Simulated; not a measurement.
Reactions of `N[SiH](F)[O][SnH3]`.

Program: an electronic-structure code. Geometries: PBE0-D4/def2-TZVP. ΔE: electronic, gas phase. CCSD(T)/CBS adds triple-zeta CCSD(T) − MP2 to the extrapolated MP2 energy (def2 sets, frozen cores). This one scheme is used for every species, atoms too. DFT in def2-TZVPP. No spin–orbit coupling; open shells (•) take unrestricted orbitals. Spin–orbit coupling would lower the free atoms: a little for F, O, Si; strongly for Sn. Elements past krypton have def2 core potentials. For Ge, Sn outer-core shells are correlated without core-valence functions, so the limit isn't a true one: a few kJ/mol of doubt a bond, and 10 to 20 or more in all where bonds break to atoms. Scalar relativity is left out up to krypton. Each species was taken in one conformer, which may not be the lowest.

```
                                                                      reaction  PBE-D4 (eV)  MP2/CBS(def2) (eV)
  `N[SiH](F)[O][SnH3]` + `N[SiH](N)F` → `N[Si@H](F)N[Si@H](N)F` + `[OH][SnH3]`         0.53                0.64
       `N[SiH](F)[O][SnH3]` + `[OH][GeH3]` → `[OH][GeH2][SnH3]` + `N[SiH](O)F`        -0.16               -0.02
        `N[SiH](F)[O][SnH3]` + `N[SiH2]N` → `N[SiH2]N[SiH](N)F` + `[OH][SnH3]`         0.50                0.60
                                `N[SiH](F)[O][SnH3]` → `N[Si]F` + `[OH][SnH3]`         2.60                3.03
                        `N[SiH](F)[O][SnH3]` → F• + 6 H• + N• + O• + Si• + Sn•        38.35               39.07
 `N[SiH](F)[O][SnH3]` + `N[SiH](O)O` → `N[Si@H](F)O[Si@@H](N)O` + `[OH][SnH3]`         0.03                0.05
`N[SiH](F)[O][SnH3]` + `N[SiH](F)S` → `N[Si@@H](F)S[Si@@H](N)F` + `[OH][SnH3]`         0.56                0.69
                  `N[SiH](F)[O][SnH3]` + CH₃NH₂ → `CN[SiH](N)F` + `[OH][SnH3]`         0.61                0.69
```

(1) Give the CCSD(T)/CBS values in the same order. (Best estimate.)

Largest T1 diagnostic: 0.014, for `N[Si]F`.

Answers

(1) Computed: 0.65, -0.01, 0.61, 2.88, 38.66, 0.05, 0.74, 0.71 eV.

Wall times of runs on species here (5 to 14 atoms): PBE-D4/def2-TZVPP single point (16 runs), 0.4 to 17 s each on 2 to 4 threads, plus one NVIDIA H100 GPU for 4 of the runs; PBE0-D4/def2-TZVP vibrational analysis (12 runs), 11 s to 3.3 min each on 2 to 4 threads, plus one NVIDIA H100 GPU for one of the runs. They ran on various AMD EPYC, Arm Neoverse and Intel Xeon processors (where recorded). Some hosts and some GPUs were shared, so the times are rough. The program was a development build.
